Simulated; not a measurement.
HGa, SMILES `[GaH]` (charge 0, multiplicity 1).

Cartesian coordinates (Å):
```xyz
2

Ga     0.8445     0.0000     0.0000
H     -0.8445     0.0000     0.0000
```
Charge 0, multiplicity 1.

Frozen-core energies in cc-pVDZ from the program at a geometry from B3LYP-D3(BJ)/def2-TZVP; the HF reference has <S^2> = 0.00 and the T1 diagnostic is 0.008.

| level | energy (Ha) |
|---|---|
| HF | -1923.76663 |
| MP2 | -1923.83329 |
| CCSD | -1923.85421 |

### Question
Estimate the energies of CCSD(T), CCSDT, CCSDT(Q) and CCSDTQ, and give each level's difference from CCSDTQ.

### Answer

```
level     energy (Ha)  difference from CCSDTQ (mHa)
--------  -----------  ----------------------------
MP2       -1923.83329                         23.42
CCSD      -1923.85421                          2.50
CCSD(T)   -1923.85645                          0.26
CCSDT     -1923.85668                          0.03
CCSDT(Q)  -1923.85670                          0.01
CCSDTQ    -1923.85671                          0.00
```
